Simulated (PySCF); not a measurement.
Stationary points of PSI

Computed with PBE0/[P def2-TZVP, S def2-TZVP, I def2-TZVP with ECP28], scalar-relativistic core potentials, density fitting, no spin–orbit coupling, PySCF.

Relaxations began from a few typed shapes. The search is not exhaustive: other isomers or separated fragments can lie lower, and high-lying points may rest on an excited occupation.

Problem. Order these stationary points by electronic energy, lowest first, in kJ/mol from the lowest minimum.
A. singlet Cs: P–I 2.472 Å, P–S 1.897 Å; I–P–S 110.9°
B. singlet C∞v: P–I 2.830 Å, P–S 1.884 Å; I–P–S 180.0°

Solution. A (0.0), B (175.4).

Problem. Which of them are minima?

Solution. By energy in kJ/mol, 0.0: minimum; 175.4: saddle point, 2 imaginary modes.

Counting electrons, phosphorus keeps 2 of its valence electrons outside its bonds, so the VSEPR class is AX2E1 and the expected shape is bent; with unlike ligands the computed point group is Cs.

Of two timed runs behind this (inputs of 3 atoms), the shorter took 30 s of wall time and the longer 3.5 min, on 2 to 4 threads (processor not recorded).
